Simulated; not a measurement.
Reaction (substitution at a C–B bond): `CBCOC` + `N=C=N` → `COCN=C=N` + `BC`

Isolated molecules relaxed with PBE0-D4/def2-TZVP; ΔE leaves out vibrations. CBS: MP2 limit from def2 TZ/QZ plus the TZ coupled-cluster correction, frozen cores. This one scheme is used for every species. DFT in def2-TZVPP. B3LYP here is the variant with VWN-RPA as its local correlation; programs differ in this. One conformer a species, not always the lowest.

```json
{"level": "B3LYP-D4", "ΔE (kcal/mol)": "13.0", "difference from CCSD(T)/CBS": "-0.1"}
{"level": "ωB97X-V", "ΔE (kcal/mol)": "12.8", "difference from CCSD(T)/CBS": "-0.3"}
{"level": "ωB97M-V", "ΔE (kcal/mol)": "13.9", "difference from CCSD(T)/CBS": "0.8"}
{"level": "B3LYP", "ΔE (kcal/mol)": "13.4", "difference from CCSD(T)/CBS": "0.3"}
{"level": "HF/def2-TZVPP", "ΔE (kcal/mol)": "11.3", "difference from CCSD(T)/CBS": "-1.8"}
{"level": "CCSD/def2-TZVPP", "ΔE (kcal/mol)": "12.7", "difference from CCSD(T)/CBS": "-0.4"}
{"level": "HF/def2-QZVPP", "ΔE (kcal/mol)": "11.3", "difference from CCSD(T)/CBS": "-1.8"}
{"level": "MP2/def2-QZVPP", "ΔE (kcal/mol)": "12.6", "difference from CCSD(T)/CBS": "-0.5"}
{"level": "SCS-MP2/def2-QZVPP", "ΔE (kcal/mol)": "11.9", "difference from CCSD(T)/CBS": "-1.2"}
{"level": "MP2/CBS(def2)", "ΔE (kcal/mol)": "12.8", "difference from CCSD(T)/CBS": "-0.3"}
{"level": "CCSD(T)/CBS", "ΔE (kcal/mol)": "13.1", "difference from CCSD(T)/CBS": "0"}
```

Largest T1 diagnostic among the species: 0.017.

In def2-TZVPP, CCSD(T) changes the Hartree–Fock value by +1.2 kcal/mol (the triples alone add −0.2 kcal/mol) and MP2 changes it by +1.0 kcal/mol.

CCSD(T)/CBS has its own doubt, a few kJ/mol and more with outer-core shells, so smaller differences from it don't rank the levels.

Wall-clock times of runs on species here (5 to 14 atoms): PBE0-D4/def2-TZVPP single point (4 runs), 0.8 to 3 s each; wB97X-V/def2-TZVPP single point (4 runs), 2.2 to 8 s each; PBE0-D4/def2-TZVP relaxation (4 runs), 9 to 51 s each; CCSD(T)/def2-TZVPP single point (4 runs), 2.4 s to 4.8 min each. They ran on 2 to 4 threads of Arm Neoverse N1 or Arm Neoverse V2 (where recorded). Some hosts were shared with other jobs. The program was a development build.
